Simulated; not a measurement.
Reactions of AlF₂H₃Si (`[F][Al]([F])[SiH3]`).

Isolated molecules relaxed with PBE0-D4/def2-TZVP; ΔE leaves out vibrations. CCSD(T)/CBS adds triple-zeta CCSD(T) − MP2 to the extrapolated MP2 energy (def2 sets, frozen cores). This one scheme is used for every species. DFT in def2-TZVPP. Open shells (•) are unrestricted, without spin–orbit coupling. For Ge outer-core shells are correlated without core-valence functions, which leaves a few kJ/mol of doubt a bond. Scalar relativity is left out up to krypton. Each species was taken in one conformer, which may not be the lowest. Close contacts that the SMILES don't draw, and that count in the energies: H···Al 1.92 Å in `B[S][Al]([F])[F]`.

```
                                                                     reaction  r2SCAN-D4 (kJ/mol)  ωB97M-V (kJ/mol)  CCSD/CBS(def2) (kJ/mol)  CCSD(T)/CBS(def2) (kJ/mol)
`[F][Al]([F])[SiH3]` + `[OH][GeH2][F]` → `[F][GeH2][O][SiH3]` + `[F][AlH][F]`                 -82               -92                      -93                         -90
                      `[F][Al]([F])[SiH3]` + `BS` → `B[S][Al]([F])[F]` + SiH₄                 -99               -96                      -94                         -97
                             `[F][Al]([F])[SiH3]` → `[F][Al][F]`• + `[SiH3]`•                 286               316                      309                         313
             `[F][Al]([F])[SiH3]` + `FB1CC1` → `FB1CC1[SiH3]` + `[F][AlH][F]`                  -2               -10                       -7                          -8
```

Largest T1 diagnostic: 0.015, for `[F][Al][F]`•.

Wall-clock times of runs on species here (3 to 11 atoms): PBE0-D4/def2-TZVPP single point (11 runs), 0.45 to 3.6 s each; PBE0-D4/def2-TZVP vibrational analysis (10 runs), 5.5 s to 2.1 min each. They ran on 2 to 4 threads of various AMD EPYC, Arm Neoverse and Intel Xeon processors (where recorded). Some hosts were shared, so the times are rough. The program was a development build.
